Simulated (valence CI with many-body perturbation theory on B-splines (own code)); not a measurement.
Results of a calculation; reference values are marked as such.
# Sensitivity of CI+MBPT for Ds⁷⁺

Level of theory: relativistic CI+MBPT: three valence electrons over a frozen Dirac-Fock core [Rn] 5f14, radial functions for each j: 6 s, 6 p, 5 d, 5 f, 1 g, with the one-electron correlation potential Σ1 (screened to all orders), the two-electron term Σ2, the three-electron term Σ3, Breit, model QED; selected single and double excitations, second order for the rest, scaled by the run's own slope (own B-spline code, finite nucleus).

No measured spectrum was set against this ion. As an estimate, terms of the open shell hold to 2 to 4 % of their energy, and close levels can change places; different configurations can be misplaced against each other by 1,000 to 8,000 cm⁻¹. Only levels of the ground parity were solved; by the run's estimate the other parity begins above the list, which can be wrong where configurations are misplaced. The start configuration was taken from a lighter ion of the sequence.

The reference run has the lowest level (6d3/2^3) J=3/2 and an ionisation energy of 98.2373 eV. Its largest variational space holds 3580 state functions.

Levels are named by their leading jj configuration (3d3/2^4 stands for four electrons in 3d with j = 3/2), which in mixed levels can hold well under half, so a name can repeat and another be missing. Letters in brackets count levels of one name in rising energy.

Changed runs:
A. box radius (bohr) 13.131 → 9.47
B. hole-hole ladder in Σ2 on → off; cutoff of virtual states (hartree) 24200 → 6000
C. factor on the speed of light 1 → 100; QED terms on → off; Davidson tolerance 2e-05 → 0.001
D. start configuration 6d3 → 6d4 (bad on purpose)

Excitation energies of the reference run in cm⁻¹, and shifts in cm⁻¹:

```
                    Level  Reference        A        B        C
(6d3/2^2 6d5/2) J=5/2 [a]      22543     +0.2     -265   -22542
    (6d3/2^2 6d5/2) J=3/2      28072     +0.6      +73   -16613
    (6d3/2^2 6d5/2) J=7/2      30886     +0.6     -170   -30884
    (6d3/2^2 6d5/2) J=1/2      31903     +0.8     +233   -20444
    (6d3/2^2 6d5/2) J=9/2      32604     +0.9     -246         
(6d3/2^2 6d5/2) J=5/2 [b]      49188     +1.2     +307   -37728
(6d3/2 6d5/2^2) J=7/2 [a]      53892     +1.0     -196         
    (6d3/2 6d5/2^2) J=9/2      57350     +1.2     -320         
(6d3/2 6d5/2^2) J=3/2 [a]      60667     +1.3     +395         
    (6d3/2 6d5/2^2) J=1/2      61089     +1.4     +358   -43592
   (6d3/2 6d5/2^2) J=11/2      66388     +1.9     -352   -49080
(6d3/2 6d5/2^2) J=5/2 [a]      67197     +1.6     +245   -47886
   Ionisation energy (eV)    98.2373  +0.0008  -0.0720  +2.1198
```

A blank means that the level has no clear partner in that run.

Run D: It gave no result: the electrons of core and valence do not add up to the charge. The program said: "core and valence hold 104 electrons, the ion has 103".

Run times: 4 of the runs behind this needed 65 to 72 s of wall time each, on one thread of Arm Neoverse V2. The hosts were shared with other jobs.
